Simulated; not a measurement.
Reactions of AlBH₆OSi (`OB[SiH2][AlH2]`).

Calculated with an electronic-structure code (gas phase, PBE0-D4/def2-TZVP geometries, no zero-point term in ΔE). CCSD(T)/CBS is the MP2 limit (def2-TZVPP, def2-QZVPP) plus CCSD(T) − MP2 in def2-TZVPP, frozen cores. This one scheme is used for every species. DFT in def2-TZVPP. Each species was taken in one conformer, which may not be the lowest. Close contacts that the SMILES don't draw, and that count in the energies: H···Al 1.82 Å in `[AlH2][SiH2][O][AlH][SiH3]`; S···Al 2.52 Å in `[AlH2][SiH2]CS[SiH3]`.

| reaction | ωB97X-V (kcal/mol) | PBE-D4 (kcal/mol) |
| --- | --- | --- |
| `OB[SiH2][AlH2]` + `[OH][AlH2]` → `[AlH2][O][SiH2][AlH2]` + `BO` | -25.5 | -19.6 |
| `OB[SiH2][AlH2]` + `COB(C)F` → `COB(F)[CH2][AlH2]` + `OB[SiH3]` | -1.6 | 1.5 |
| `OB[SiH2][AlH2]` + `N[SiH2]S` → `N[SiH2][S][AlH2]` + `OB[SiH3]` | -28.3 | -25.4 |
| `OB[SiH2][AlH2]` + `[SiH3]C[O][AlH][SiH3]` → `[AlH2][SiH2][O][AlH][SiH3]` + `OBC[SiH3]` | -68.2 | -68.5 |
| `OB[SiH2][AlH2]` + `CNN` → `CNBO` + `N[SiH2][AlH2]` | -77.0 | -73.1 |
| `OB[SiH2][AlH2]` + `COCS[SiH3]` → `[AlH2][SiH2]CS[SiH3]` + `COBO` | -58.0 | -56.5 |
| `OB[SiH2][AlH2]` + `BCN[SiH3]` → `BC[SiH2]BO` + `[AlH2][NH][SiH3]` | -45.1 | -42.6 |
| `OB[SiH2][AlH2]` + `CBCC` → `CB[CH2][AlH2]` + `C[SiH2]BO` | -15.2 | -13.4 |
| `OB[SiH2][AlH2]` + `CC1=CN1` → `CC1=[C]([AlH2])N1` + `OB[SiH3]` | -11.6 | -10.0 |
| `OB[SiH2][AlH2]` → `[AlH2][BH]O[SiH3]` | -11.8 | -5.1 |

Give the CCSD(T)/CBS values in the same order. (Estimate.)

Computed: -25.5, -1.6, -28.9, -71.0, -79.4, -59.9, -47.7, -16.1, -11.9, -12.1 kcal/mol.

Largest T1 diagnostic: 0.015, for `OB[SiH2][AlH2]`.

Wall times of runs on species here (5 to 14 atoms): PBE-D4/def2-TZVPP single point (27 runs), 0.7 to 11 s each; wB97X-V/def2-TZVPP single point (27 runs), 2.2 to 23 s each; PBE0-D4/def2-TZVP relaxation (27 runs), 2.9 s to 3.4 min each; CCSD(T)/def2-TZVPP single point (27 runs), 2.5 s to 20 min each. They ran on 2 to 4 threads of various AMD EPYC, Arm Neoverse and Intel Xeon processors (where recorded). Some hosts were shared, so the times are rough. The program was a development build.
